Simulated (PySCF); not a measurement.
F4Te, triplet (typed; the unrestricted solution is spin-contaminated), geometry from GFN2-xTB (a higher spin typed on purpose: for a closed-shell molecule this is an excited state) (all electrons, no relativity); HF/STO-3G in PySCF.

Starting point, a job that works:

PySCF was given this input:
```python
from pyscf import gto, scf

mol = gto.Mole()
mol.atom = '''
    Te   -0.012130    0.007173    0.048294
    F    -0.147243    1.813877    1.048779
    F     0.214412   -1.520239   -1.226915
    F    -0.480091   -1.442913    1.448890
    F     0.483005    1.107832   -1.549785
'''
mol.basis = 'sto-3g'
mol.charge = 0
mol.spin = 2
mol.verbose = 3
mol.build()

mf = scf.UHF(mol)
mf.kernel()
```

It converges to -6938.91844 Eh.

Edit:
```diff
 mol.charge = 0
-mol.spin = 2
+mol.spin = 3
 mol.build()
```

Question: What happens when this is run?

Answer: spin was given the multiplicity 2S+1, but PySCF reads 2S. The run stops with an error: `RuntimeError: Electron number 88 and spin 3 are not consistent`.

Edit:
```diff
 mol.spin = 2
+mol.max_memory = 4
 mol.build()
```

Question: What does the program do after this edit?

Answer: max_memory was typed in GB, but PySCF reads MB. The program accepts it and gives the same energy as the correct input, -6938.91844 Eh, but the run takes several times longer (roughly 9 s of CPU time against 1 s).

Edit:
```diff
 mol.basis = 'sto-3g'
-mol.charge = 0
+mol.charge = 1
 mol.spin = 2
```

Question: Predict the outcome of the edited job.

Answer: The charge was typed as 1. The run stops with an error: `RuntimeError: Electron number 87 and spin 2 are not consistent`.
